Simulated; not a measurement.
Reactions of H6O2SSi2 (`O[SiH2]O[SiH2]S`).

Gas-phase electronic energies from the program, PBE0-D4/def2-TZVP geometries. CCSD(T)/CBS is the MP2 limit (def2-TZVPP, def2-QZVPP) plus CCSD(T) − MP2 in def2-TZVPP, frozen cores. This one scheme is used for every species. Functionals use def2-TZVPP. Elements past krypton have def2 core potentials. For I, Se, Te outer-core shells are correlated without core-valence functions, which leaves a few kJ/mol of doubt a bond. Scalar relativity is left out up to krypton. One conformer a species, not always the lowest.

| reaction | ωB97X-V (kJ/mol) | PBE0-D4 (kJ/mol) | HF/CBS(def2) (kJ/mol) | PBE-D4 (kJ/mol) |
| --- | --- | --- | --- | --- |
| `O[SiH2]O[SiH2]S` + H₂Te → `S[SiH2][TeH]` + `O[SiH2]O` | 61 | 47 | 77 | 43 |
| `O[SiH2]O[SiH2]S` + `[SiH3][SeH]` → `O[SiH2][Se][SiH3]` + `O[SiH2]S` | 57 | 45 | 77 | 41 |
| `O[SiH2]O[SiH2]S` + `CN[SiH2]O` → `CN([SiH2]O)[SiH2]O` + `O[SiH2]S` | 61 | 57 | 80 | 55 |
| `O[SiH2]O[SiH2]S` + `O=C1C[SiH]1[SiH3]` → `O=C1C[SiH]1[SiH2]O` + `[SiH3]O[SiH2]S` | 37 | 38 | 31 | 38 |
| `O[SiH2]O[SiH2]S` + HI → `O[SiH2]I` + `O[SiH2]S` | 39 | 29 | 48 | 25 |
| `O[SiH2]O[SiH2]S` + `[SiH3]O[SiH2][SiH3]` → `O[SiH2][SiH2]O[SiH3]` + `[SiH3]O[SiH2]S` | 39 | 40 | 36 | 38 |
| `O[SiH2]O[SiH2]S` + `N[SiH3]` → `[SiH3]N[SiH2]S` + `O[SiH2]O` | 51 | 47 | 59 | 45 |
| `O[SiH2]O[SiH2]S` + `C[SeH]` → `C[Se][SiH2]S` + `O[SiH2]O` | 51 | 39 | 72 | 34 |
| `O[SiH2]O[SiH2]S` + `[SiH3][SiH2]Cl` → `O[SiH2][SiH2][SiH2]Cl` + `O[SiH2]S` | 132 | 117 | 159 | 107 |
| `O[SiH2]O[SiH2]S` + `C[SiH](O)Cl` → `O[SiH2]C[SiH](O)Cl` + `O[SiH2]S` | 104 | 97 | 133 | 93 |

(1) Give the CCSD(T)/CBS values in the same order. (Estimate.)

Largest T1 diagnostic: 0.017, for `O=C1C[SiH]1[SiH3]`.

## Answers

(1) The calculation gave: 55, 55, 60, 37, 37, 39, 49, 47, 134, 106 kJ/mol.

Wall-clock times of runs on species here (2 to 15 atoms): PBE-D4/def2-TZVPP single point (24 runs), 0.3 to 14 s each on 2 to 4 threads, plus one NVIDIA H100 GPU for 2 of the runs; PBE0-D4/def2-TZVP vibrational analysis (17 runs), 1.5 s to 5.7 min each on 2 to 4 threads. They ran on various AMD EPYC, Arm Neoverse and Intel Xeon processors (where recorded). Some hosts and some GPUs were shared with other jobs. The program was a development build.
